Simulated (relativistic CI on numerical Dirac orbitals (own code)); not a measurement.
# Slater and spin-orbit integrals, Cm50+

Method of calculation: Dirac-Coulomb-Breit CI, orbitals from a KLI potential per configuration, a model potential for QED, unscaled Slater integrals (own radial code, finite nucleus).

Slater integrals F^k, G^k are unscaled and averaged over j, outside the closed core [Ar] 3d10; ζ comes from projecting the Hamiltonian with its Breit term on Σ l·s of the shell.

- 4s²4p⁶4d⁹4f: ζ(4d) = 217020, F^2(4d,4f) = 336580, F^4(4d,4f) = 218180, G^1(4d,4f) = 332180, G^3(4d,4f) = 232940, G^5(4d,4f) = 172340, ζ(4f) = 45787 cm⁻¹; <r>(4d) = 0.2994, <r^2>(4d) = 0.1027, <r>(4f) = 0.2761, <r^2>(4f) = 0.08631 (bohr units).
- 4s²4p⁵4d¹⁰4f: ζ(4p) = 1.8782e+06, F^2(4p,4f) = 341950, G^2(4p,4f) = 264520, G^4(4p,4f) = 195770, ζ(4f) = 45654 cm⁻¹; <r>(4p) = 0.2969, <r^2>(4p) = 0.1002, <r>(4f) = 0.2762, <r^2>(4f) = 0.08634 (bohr units).
- 4s4p⁶4d¹⁰4f: G^3(4s,4f) = 244670, ζ(4f) = 46044 cm⁻¹; <r>(4s) = 0.2819, <r^2>(4s) = 0.08968, <r>(4f) = 0.276, <r^2>(4f) = 0.08626 (bohr units).

Averages of the first 10 configurations, taken without configuration mixing, which lowers the lowest level and can move excited configurations by several eV; other configurations of the list can lie among them:

```
Configuration  Parity  States  Average energy above the lowest level (eV)
   4s²4p⁶4d¹⁰    even       1                                         0.1
  4s²4p⁶4d⁹4f     odd     140                                       350.7
 4s²4p⁵4d¹⁰4f    even      84                                       789.6
  4s4p⁶4d¹⁰4f     odd      28                                      1203.1
  4s²4p⁶4d⁹5s    even      20                                       882.3
  4s²4p⁶4d⁹5p     odd      60                                      1059.0
  4s²4p⁶4d⁹5d    even     100                                      1248.3
 4s²4p⁵4d¹⁰5s     odd      12                                      1322.3
   4p⁶4d¹⁰4f²    even      91                                      2410.2
    4p⁶4d⁹4f³     odd    3640                                      2762.0
```

The run behind this took 3.3 s (wall time) on one thread of Arm Neoverse N1. The host was shared with other jobs, which can slow a run.
